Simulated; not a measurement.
A nudged elastic band was laid between two geometries of CH4BFO + H2 (10 atoms, charge 0, multiplicity 1).

All numbers below come from an electronic-structure code, RKS PBE/6-31G*.

* movable images: 7
* climbing image: yes
* spring: 5.0 eV/Å²
* optimiser: quadratic models (default)
* start path: through a guess of the saddle point
* force threshold: 0.03 eV/Å
* iteration limit: 60
* end points: relaxed

First end point:

```xyz
10
Properties=species:S:1:pos:R:3
B -0.111 -0.444 -0.377
F 0.109 -0.089 0.917
O 0.952 -0.899 -1.107
H 1.763 -0.901 -0.558
C -1.548 -0.336 -0.999
H -2.250 -1.006 -0.469
H -1.952 0.685 -0.880
H -1.563 -0.598 -2.068
H 0.535 2.936 1.945
H 0.420 2.225 1.731
```

Last end point:

```xyz
10
Properties=species:S:1:pos:R:3
B 0.164 0.383 -0.474
F -0.345 0.703 2.147
O 1.293 -0.381 -0.482
H 1.086 -1.306 -0.727
C -1.283 -0.096 -0.855
H -1.356 -1.155 -1.163
H -1.940 0.052 0.022
H -1.704 0.529 -1.665
H 0.387 1.551 -0.187
H 0.055 1.293 1.517
```

Question: What changes between the two ends?

Answer: Bonds broken: B1–F2, H9–H10. Bonds formed: B1–H9, F2–H10. CH4BFO + H2 becomes CH5BO + FH.

Question: What energy profile does the band end with?

Answer: The forces met the threshold. The highest image is number 5 of 0 to 8, 51.4 kcal/mol above the first end and 13.3 kcal/mol above the last; the last end lies 38.1 kcal/mol above the first. The profile has 2 maxima (images 5, 7) with wells between them (image 6): this band takes more than one step, which may be the mechanism or a detour left from its start path. Neighbouring images differ by up to 1.9 eV, so the band resolves the path poorly. A vibrational analysis at the climbing image gives one clearly imaginary mode, 904i cm⁻¹: a first-order saddle point. The orbitals stay closed-shell, which can raise the energy where a bond breaks towards radicals; this wasn't checked here.

```
image  path coordinate (Å)  energy (kcal/mol)  B1–F2 (Å)  H9–H10 (Å)  B1–H9 (Å)
    0                 0.00                0.0       1.36        0.75       4.15
    1                 1.15                0.3       1.36        0.75       3.83
    2                 2.30                0.7       1.36        0.75       3.51
    3                 3.44                7.7       1.36        0.75       2.53
    4                 4.59                8.2       1.36        0.75       2.30
    5                 5.74               51.4       1.71        1.03       1.35
    6                 7.33               38.1       2.71        1.77       1.22
    7                 8.92               39.1       2.59        1.79       1.22
    8                10.51               38.1       2.69        1.75       1.22
```

Question: What is the geometry of the highest image?

Answer: 
```xyz
10
Properties=species:S:1:pos:R:3
B 0.045 0.305 -0.019
F 0.048 -0.391 1.546
O 1.296 0.165 -0.591
H 1.244 -0.400 -1.385
C -1.334 -0.024 -0.714
H -2.196 0.166 -0.054
H -1.476 0.576 -1.631
H -1.380 -1.090 -1.006
H 0.040 1.489 0.621
H 0.069 0.779 1.368
```

Run time: 6.1 min on 1 thread of Arm Neoverse V1 (shared host), peak memory 0.12 GiB.
